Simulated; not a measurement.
`[CH3][Ti]([OH])([Cl])[Cl]` + HCl → `[CH3][Ti]([Cl])([Cl])[Cl]` + H₂O at 700 K and 1 bar (ligand exchange at a Ti–O bond).

Gas-phase electronic energies from the program, PBE0-D4/def2-TZVP geometries. CCSD(T)/CBS is the MP2 limit (def2-TZVPP, def2-QZVPP) plus CCSD(T) − MP2 in def2-TZVPP, frozen cores. This one scheme is used for every species. For Ti outer-core shells are correlated without core-valence functions, which leaves a few kJ/mol of doubt a bond. Scalar relativity is left out up to krypton. Each species was taken in one conformer, which may not be the lowest.

| species | CCSD(T)/CBS energy (Eh) | H − E (kJ/mol) | S (J/(mol·K)) |
| --- | --- | --- | --- |
| `[CH3][Ti]([OH])([Cl])[Cl]` | -1884.30053 | 216.0 | 515.9 |
| HCl | -460.38127 | 38.4 | 211.8 |
| `[CH3][Ti]([Cl])([Cl])[Cl]` | -2268.31189 | 179.4 | 486.9 |
| H₂O | -76.37941 | 80.5 | 218.4 |

H − E and S are ideal-gas, rigid-rotor, harmonic terms from PBE0-D4/def2-TZVP, for one conformer and one mirror image of each species. 1 Eh = 2625.50 kJ/mol, R = 8.31446 J/(mol·K).

Q: By hand: ΔE, ΔH, ΔS and ΔG.

A: ΔE = (-2268.31189) + (-76.37941) − (-1884.30053) − (-460.38127) = -0.00950 Eh = -24.9 kJ/mol. Δ(H − E) = 179.4 + 80.5 − 216.0 − 38.4 = 5.5, so ΔH = -19.4 kJ/mol. ΔS = 486.9 + 218.4 − 515.9 − 211.8 = -22.4 J/(mol·K). ΔG = -19.4 − 700 × (-22.4)/1000 = -3.7 kJ/mol.

Q: By hand: the equilibrium constant, and the temperature at which ΔG would vanish if ΔH and ΔS stayed fixed.

A: log₁₀ K = −ΔG/(RT ln 10) = 0.3. ΔG = 0 at ΔH/ΔS = 866 K.

TΔS isn't small against ΔH here. The sign of ΔG lies within the doubt. A doubt of 5 kJ/mol in ΔE shifts log₁₀ K by 0.4 here. Other conformers and mirror images would add mixing entropy, several J/(mol·K) or more a flexible species. These are equilibria of isolated gas molecules and say nothing of rates. Largest T1 diagnostic: 0.022 (customary marks: 0.02 for closed shells, 0.045 for open ones).

Wall-clock times of runs on species here (2 to 9 atoms): CCSD(T)/def2-QZVPP single point (2 runs), 0.95 to 1.4 s each on 2 threads; PBE0-D4/def2-TZVP relaxation (4 runs), 0.65 to 29 s each on 2 to 4 threads; MP2/def2-QZVPP single point (2 runs), 21 s each on 4 threads; CCSD(T)/def2-TZVPP single point (4 runs), 0.25 s to 3.6 min each on 2 to 4 threads. They ran on AMD EPYC 7R43 or Intel Xeon Platinum 8488C (where recorded). Some hosts were shared, and the program was a development build.
